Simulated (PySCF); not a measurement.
# TDDFT excited states: [C2CuO2]+

Compound: [Cu(CO)2]+, C2CuO2 (charge +1 and singlet state).
SMILES: `[O+]#[C-]->[Cu+]<-[C-]#[O+]`

Method used: PySCF 2.14.0, density-fitted response routines, TDDFT wB97X-D/def2-SVPD, vertical, gas phase, core orbitals frozen in the response. Isolated species at its PBE0-D3(BJ)/def2-SVP geometry, gas phase.

```
state  E (eV)  λ (nm)  ν̃ (cm⁻¹)       f  symmetry         main configurations (H = HOMO, L = LUMO)
   S1    5.33   232.7      42970   0.042        Πu                                   H→L/L+1 (≥94%)
   S2    5.33   232.7      42970   0.042        Πu                                   H→L/L+1 (≥94%)
   S3    5.78   214.3      46660  0.0000         –                              H-2/H-1→L/L+1 (99%)
   S4    5.78   214.3      46660  0.0000         –                              H-2/H-1→L/L+1 (99%)
   S5    5.97   207.8      48120   0.023        Πu                             H-2/H-1→L/L+1 (≥88%)
   S6    5.97   207.8      48120   0.023        Πu                             H-2/H-1→L/L+1 (≥88%)
   S7    6.00   206.6      48400  0.0000         –               H-3→L/L+1 (≥48%), H-4→L/L+1 (≥46%)
   S8    6.00   206.6      48400  0.0000         –               H-4→L/L+1 (≥47%), H-3→L/L+1 (≥47%)
   S9    6.01   206.5      48430  0.0000         –               H-4→L/L+1 (≥50%), H-3→L/L+1 (≥47%)
  S10    6.64   186.6      53580   0.164       Σu+  H→L+2 (34%), H-4→L/L+1 (≥23%), H-3→L/L+1 (≥23%)
  S11    6.65   186.5      53610  0.0001         –                         H→L+3 (66%), H→L+2 (33%)
  S12    6.65   186.5      53630   0.177       Σu+  H→L+2 (32%), H-3→L/L+1 (≥25%), H-4→L/L+1 (≥25%)
  S13    7.29   170.1      58790  0.0000         –           H-2/H-1→L+2 (≥45%), H-2/H-1→L+3 (≥45%)
  S14    7.29   170.1      58790  0.0000         –           H-2/H-1→L+2 (≥45%), H-2/H-1→L+3 (≥45%)
```

Triplets (Tamm–Dancoff): T1 5.02 eV, H→L/L+1 (98%); T2 5.02 eV, H→L/L+1 (98%); T3 5.75 eV, H-2/H-1→L/L+1 (98%); T4 5.75 eV, H-2/H-1→L/L+1 (98%).

The lowest singlet level (S1/S2) lies at 5.33 eV (233 nm, ultraviolet) and is of moderate strength. The most intense listed level is S12 at 6.65 eV (186 nm, f = 0.177), 1.32 eV above S1. S1/S2, S3/S4, S5/S6, S7/S8/S9, S10/S11/S12 and S13/S14 lie within about 0.01 eV of each other in each set; the point group D∞h has degenerate representations, and within a degenerate level the listed configurations can mix freely. For S1 the Löwdin share of copper is 84% in HOMO and 22% in LUMO; for S12 the Löwdin share of copper is 84% in HOMO and at most 7% in LUMO+2. Weighted by f, the mean energy of these states is 6.34 eV. Of the 14 states listed, 6 reach f = 0.01 and 8 stay under 0.0005. The oscillator strengths of these states sum to 0.473; summed over the whole spectrum of an exact calculation they would give the number of electrons, 56 (Thomas–Reiche–Kuhn). All these states lie below the vertical ionisation energy of 17.20 eV (ΔSCF). Symmetry labels in D∞h follow from the direction of the transition dipole and are given only for states with f of 0.002 or more. Orbitals of the list HOMO-3 to LUMO+2 that lie within 0.01 eV of each other are written together with a slash and their weights summed (≥ marks a lower bound); for degenerate orbitals outside that list single weights are arbitrary. Only the lowest 15 singlets were computed, as vertical energies without vibronic structure. The highest level found (7.42 eV, f 0.0000 so far) is left out, since the window may have cut off a degenerate partner.

Run time: the TDDFT wB97X-D/def2-SVPD run behind this (5 atoms in its input) took 41 s of wall time on one thread (processor not recorded).
